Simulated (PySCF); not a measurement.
C₄H₅ClGe.
Atom-mapped SMILES: `[Cl:1][C:2]1=[CH:3][GeH2:4][CH:5]=[CH:6]1` (hydrogens: H7 on C3; H8, H9 on Ge4; H10 on C5; H11 on C6)

Level: PBE0/pcSseg-1 and B3LYP/def2-SVPD in PySCF, non-relativistic, on one gas-phase PBE0-D3(BJ)/def2-SVP geometry that isn't relaxed in the solvent. The solvent is an IEF-PCM continuum (van der Waals radii × 1.2). The model holds no explicit solvent molecules, cavitation or dispersion. Spin–orbit coupling is left out although an atom past zinc is present.

Gas phase at PBE0/pcSseg-1: HOMO -6.99 eV, LUMO -1.72 eV, dipole 1.60 D.

Problem. What does the continuum do to the energy, the frontier levels and the dipole at PBE0/pcSseg-1 in acetone and methanol?

Solution. 
```
 solvent      ε  E(solvent) − E(gas) (kJ/mol)  polarisation term (kJ/mol)  distortion of the solute (kJ/mol)  HOMO (eV)  LUMO (eV)  dipole (D)
 acetone  20.49                         -8.85                       -9.96                               1.11      -6.96      -1.65        2.15
methanol  32.61                         -9.13                      -10.31                               1.18      -6.97      -1.65        2.17
```

The first energy column is the sum of the next two and covers electrostatics alone. From acetone to methanol the lowering changes by a factor 1.03, Onsager's factor (ε − 1)/(2ε + 1) by 1.03 and ε itself by 1.6.

Problem. Which radius a makes the point-dipole formula ΔE = −[(ε − 1)/(2ε + 1)]·μ²/a³ give the value in methanol, with the gas-phase dipole?

Solution. μ = 0.631 au and |ΔE| = 0.00348 Eh give a = 2.01 Å; the farthest nucleus lies 3.01 Å from the centroid of the nuclei, so such a sphere wouldn't even hold the nuclei. The formula assumes a rigid point dipole at the centre of a sphere.

Problem. Which Mulliken charges (PBE0/pcSseg-1) respond most in acetone (means over atoms taken as equivalent)?

Solution. 
```tsv
atoms	environment	gas (e)	solvent (e)	change
Cl1	vinyl chlorine	-0.083	-0.105	-0.022
H10	vinylic hydrogen	+0.117	+0.133	+0.016
H7	vinylic hydrogen	+0.109	+0.123	+0.014
C2	vinylic C–Cl carbon	-0.163	-0.176	-0.013
H11	vinylic hydrogen	+0.112	+0.124	+0.012
C6	alkene CH carbon	+0.018	+0.009	-0.009
```

Problem. How do the nuclear quadrupole coupling constants eQVzz/h respond in acetone?

Solution. 
```json
{"nucleus": "35Cl at Cl1", "Q (barn)": "-0.0817", "gas (MHz)": "-72.79", "solvent (MHz)": "-71.23", "η gas": "0.13", "η solvent": "0.13"}
{"nucleus": "73Ge at Ge4", "Q (barn)": "-0.196", "gas (MHz)": "-28.38", "solvent (MHz)": "-30.64", "η gas": "0.18", "η solvent": "0.12"}
```

Gas phase at B3LYP/def2-SVPD: HOMO -6.77 eV, LUMO -1.92 eV, dipole 1.52 D.

Problem. What does the continuum do to the energy, the frontier levels and the dipole at B3LYP/def2-SVPD in acetone?

Solution. 
```csv
solvent,ε,E(solvent) − E(gas) (kJ/mol),polarisation term (kJ/mol),distortion of the solute (kJ/mol),HOMO (eV),LUMO (eV),dipole (D)
acetone,20.49,-7.74,-8.78,1.04,-6.70,-1.82,2.07
```

Problem. How does the static polarisability (B3LYP/def2-SVPD, frozen core, with the continuum's full static response) change?

Solution. 
```
 medium  isotropic (au)  principal values (au)  ⟨r²⟩ of the electrons (bohr²)
    gas            90.2      63.2, 85.7, 121.8                         1169.5
acetone           125.0     88.2, 119.2, 167.6                         1169.4
```

The isotropic value in acetone is 1.39 times the gas-phase one; no cavity-field correction is applied. ⟨r²⟩ is taken about the centre of nuclear charge.

The run took 30 s on Arm Neoverse N1, one thread, on a shared host, and the process peaked at 1.1 GiB of memory. This is the whole shielding run at PBE0/pcSseg-1 in methanol, SCF included.
